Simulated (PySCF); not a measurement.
## [Lu(HCOO)4]−: from a saddle point downhill

PySCF 2.14.0, RKS BP86, Lu lcecp-1-SVP with ECP60, O def2-SVP, C def2-SVP, H def2-SVP; non-relativistic Hamiltonian with scalar-relativistic core potentials where named; density fitting; no spin-orbit coupling. Relaxed within the symmetry of its start, the geometry (D2d) is

```xyz
17

Lu    0.0000    0.0000    0.0000
O     1.4724    0.2882    1.8672
O     1.4724    1.8672    0.2882
C     1.8803    1.3926    1.3926
H     2.6430    1.9818    1.9818
O    -1.4724   -0.2882    1.8672
O    -1.4724   -1.8672    0.2882
C    -1.8803   -1.3926    1.3926
H    -2.6430   -1.9818    1.9818
O     1.4724   -1.8672   -0.2882
O     1.4724   -0.2882   -1.8672
C     1.8803   -1.3926   -1.3926
H     2.6430   -1.9818   -1.9818
O    -1.4724    1.8672   -0.2882
O    -1.4724    0.2882   -1.8672
C    -1.8803    1.3926   -1.3926
H    -2.6430    1.9818   -1.9818
```

and its lowest harmonic modes are -103, -74, 68, 84, 84, 94 cm⁻¹ (negative: unstable). It was moved along the lowest mode and relaxed again, within the group S4 that the move left.

**Question.** Where does it end, and how much lower?

**Answer.** In S4, 0.281 eV lower, after 18 steps:
```xyz
17

Lu    0.0000    0.0000    0.0000
O     1.8948    0.2277    1.4677
O     0.9654    2.0612    0.5899
C     1.8425    1.4826    1.3107
H     2.6084    2.1273    1.8339
O    -0.9657   -0.5898    2.0611
O    -1.8949   -1.4677    0.2277
C    -1.8422   -1.3110    1.4828
H    -2.6082   -1.8341    2.1274
O     0.9654   -2.0612   -0.5899
O     1.8948   -0.2277   -1.4677
C     1.8425   -1.4826   -1.3107
H     2.6084   -2.1273   -1.8339
O    -1.8949    1.4677   -0.2277
O    -0.9657    0.5898   -2.0611
C    -1.8422    1.3110   -1.4828
H    -2.6082    1.8341   -2.1274
```

**Question.** How do the contacts change?

**Answer.** 
```csv
contact,saddle (Å),end (Å)
Lu1–O2 (HCOO),2.395,2.408
Lu1–O6 (HCOO),2.395,2.351
Lu1–O10 (HCOO),2.395,2.351
Lu1–O14 (HCOO),2.395,2.408
Lu1–O3 (HCOO),2.395,2.351
Lu1–O15 (HCOO),2.395,2.351
```


**Question.** Is the end a minimum?

**Answer.** Yes, as far as the noise of the softest modes lets one tell (those above −25 cm⁻¹ count as noise); lowest modes -18, 68, 68, 70, 92, 100 cm⁻¹.

An lcecp potential fixes the number of 4f electrons, so in runs with it no electron can move into or out of that shell.

State: singlet in the valence, with the 4f electrons in the core potential.

Time and hardware: 4 timed runs behind this (inputs of 17 atoms) took 2.5 to 10 min of wall time each, on 4 threads of Arm Neoverse V2. The hosts were shared with other jobs.
